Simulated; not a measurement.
Spin polarisation of the 5f13 shell in No3+. Start: [Rn] 5f(up 6.5, down 6.5); electrons of 5f are moved from spin down to spin up, other shells keep equal spins. Calculated with a radial shooting solver on a logarithmic mesh with Libxc functionals: scalar-relativistic Kohn-Sham, LDA (Slater exchange, Perdew-Wang correlation), spin-polarised, spherical densities, finite nucleus; Fermi nuclear charge, rms radius of each element as measured or else 0.836 A^(1/3) + 0.57 fm.

moment (Bohr magnetons),E - E(0) (eV),e(5f up) (eV),e(5f down) (eV),6p down minus up (eV)
0,0.000,-36.977,-36.977,0.000
0.25,-0.009,-37.049,-36.905,0.085
0.5,-0.036,-37.119,-36.832,0.170
0.75,-0.081,-37.189,-36.758,0.255
1,-0.144,-37.257,-36.683,0.340

At moment 1 the spin-polarisation energy is -0.144 eV and the 5f exchange splitting 0.574 eV, that is 0.574 eV per Bohr magneton; E = -I m^2/4 would give I = 0.574 eV.

Run times: 5 timed runs behind this took 0.43 s of wall time each, on one thread (processor not recorded).
